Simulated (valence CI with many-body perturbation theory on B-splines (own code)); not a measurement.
Results of a calculation; reference values are marked as such.
## Lr XXXII: magnetic and hyperfine properties of the levels

Method: configuration interaction combined with many-body perturbation theory (CI+MBPT): four valence electrons over a frozen Dirac-Fock core [Xe] 4f14, radial functions for each j: 9 s, 9 p, 10 d, 8 f, 5 g, 3 h, 1 i, with the one-electron correlation potential Σ1, the two-electron term Σ2, the three-electron term Σ3, Breit, model QED; selected CI, second order for the rest (own B-spline code, finite nucleus).

The last digits are not significant, and no measured levels were compared; by estimate large intervals hold to a few tenths of a per cent, small ones and those within an open d or f shell to about a per cent. The list stops below the first excitations out of the core. Only levels of the ground parity were solved; by the run's estimate the other parity begins above the list, which can be wrong where configurations are misplaced.

A/g_I is the dipole constant over the nuclear g factor μ/I (μ in nuclear magnetons, uniformly magnetised nucleus), B/Q the quadrupole constant per barn. Both hold the static response of the core; the bare values leave it out. Large factors of s and p1/2 electrons are usually good to 5 to 10 %; those of open d and f shells near neutrality can be off by tens of per cent, and small factors of p3/2, d and f electrons come from cancelling terms and can be off by a factor of two or in sign, in half-filled shells by more. B is blank for J = 1/2, where it vanishes, and for nearly pure S terms. Energies count from the lowest level. Levels with J = 0 are left out.

Levels are named by their leading jj configuration (3d3/2^4 stands for four electrons in 3d with j = 3/2), which in mixed levels can hold well under half, so a name can repeat and another be missing. Letters in brackets count levels of one name in rising energy.

```
                    Level  E (eV)      g  A/g_I (MHz)  A/g_I bare  B/Q (MHz/b)  B/Q bare
      (5d3/2^3 5d5/2) J=1  20.568  1.498        -6070       -2570         4310      3800
      (5d3/2^3 5d5/2) J=4  24.180  1.063        13100       14200         -754     -1420
      (5d3/2^3 5d5/2) J=2  24.789  1.195         7560        9460        17100     15700
      (5d3/2^3 5d5/2) J=3  25.653  1.111        11300       12800        13300     11900
(5d3/2^2 5d5/2^2) J=2 [a]  43.651  1.315          321        2450         8880      8180
(5d3/2^2 5d5/2^2) J=4 [a]  44.686  1.145         9600       11200        -7870     -7650
(5d3/2^2 5d5/2^2) J=3 [a]  44.960  1.191         6920        8620         2470      2190
    (5d3/2^2 5d5/2^2) J=5  46.298  1.087        11600       12700        12600     11300
    (5d3/2^2 5d5/2^2) J=1  47.366  1.057        14200       15500         2660      2310
    (5d3/2^2 5d5/2^2) J=6  47.371  1.073        12500       13600        16100     14400
(5d3/2^2 5d5/2^2) J=3 [b]  48.256  1.060        13700       14800         2880      2600
(5d3/2^2 5d5/2^2) J=4 [b]  48.686  1.036        13800       14600        -2780     -2280
(5d3/2^2 5d5/2^2) J=2 [b]  48.939  1.075        12300       13400         7900      7190
(5d3/2^2 5d5/2^2) J=2 [c]  52.368  0.975        17300       18000        -3130     -3020
(5d3/2^2 5d5/2^2) J=4 [c]  53.631  1.182         7960        9750        25000     22700
(5d3/2^2 5d5/2^2) J=2 [d]  56.967  1.102        11900       13300        -9950     -8880
  (5d3/2 5d5/2^3) J=4 [a]  67.852  1.179         7280        8870       -16200    -15000
  (5d3/2 5d5/2^3) J=3 [a]  68.081  1.220         4660        6310         2870      2900
  (5d3/2 5d5/2^3) J=1 [a]  69.426  1.034        11600       11900         5430      4700
      (5d3/2 5d5/2^3) J=5  70.061  1.141         9440       10900       -10200     -9470
      (5d3/2 5d5/2^3) J=6  70.400  1.088        11400       12500        20700     19300
  (5d3/2 5d5/2^3) J=2 [a]  72.004  1.062        13300       14400        11500     10100
  (5d3/2 5d5/2^3) J=3 [b]  72.621  1.090        11500       12600         3990      4110
  (5d3/2 5d5/2^3) J=1 [b]  76.264  1.401         -980        2210       -10400     -9270
  (5d3/2 5d5/2^3) J=3 [c]  76.448  1.061        12800       13800        20000     18000
  (5d3/2 5d5/2^3) J=4 [b]  76.821  1.054        13000       13900        20100     18600
  (5d3/2 5d5/2^3) J=2 [b]  77.555  1.123        10300       11700       -27000    -24500
            (5d5/2^4) J=4  93.819  1.172         7350        8840       -16900    -15100
            (5d5/2^4) J=2  96.228  1.132         8110        9150        12400     11100
```

Timing: the run behind this took 4.5 min of wall time on one thread of Intel Xeon Platinum 8259CL (Skylake/Cascade Lake). The host was shared with other jobs, which can slow a run.
